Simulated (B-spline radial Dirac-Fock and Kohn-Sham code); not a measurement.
## At 6p3/2: cross section and angular parameters

System: the free astatine atom in the configuration [Xe] 4f14 5d10 6s2 6p5; threshold 8.17 eV (orbital energy of the model). These are calculated numbers from a radial atomic solver; the model is Dirac-Hartree-Slater photoionisation with a Latter tail; cross sections with all multipoles, angular parameters from the dipole term and its interference with E2.

For linearly polarised light dσ/dΩ = σ/(4π) [1 + β P₂(cos θ) + (δ + γ cos²θ) sin θ cos φ], with θ from the polarisation vector and φ the angle between the beam and the projection of the electron momentum on the plane normal to the polarisation.

```csv
hν (eV),σ (kb),β,γ,δ
60,240,1.093,0.290,-0.026
76.9,130,0.535,0.298,-0.029
80,119,0.449,0.289,-0.029
87.4,98.1,0.268,0.263,-0.027
95.5,81.9,0.108,0.226,-0.023
96.3,80.6,0.094,0.222,-0.023
100,74.9,0.035,0.204,-0.021
180,30.1,-0.171,-0.054,0.023
236,21.6,0.055,-0.057,0.036
282,17.5,0.243,-0.018,0.040
300,16.3,0.309,0.001,0.040
320,15.1,0.378,0.023,0.040
442,10.2,0.709,0.149,0.034
663,6.01,1.051,0.280,0.020
840,4.31,1.211,0.310,0.011
971,3.49,1.296,0.308,0.006
1000,3.34,1.312,0.306,0.005
2040,1.08,1.604,0.109,-0.004
2280,0.894,1.635,0.068,-0.003
2540,0.741,1.661,0.031,-0.002
2890,0.588,1.689,-0.007,-0.001
2910,0.581,1.690,-0.009,-0.001
3060,0.530,1.700,-0.021,0.000
3350,?,?,?,?
5030,0.204,1.762,-0.013,0.009
5450,0.173,1.767,0.015,0.011
6000,0.142,1.771,0.060,0.012
7040,0.101,1.773,0.164,0.016
8047.8,0.0754,1.771,0.278,0.018
12000,0.0301,1.743,0.767,0.028
```

Problem. Give the values at 3350 eV.

Solution. σ = 0.449 kb, β = 1.716, γ = -0.038, δ = 0.001.
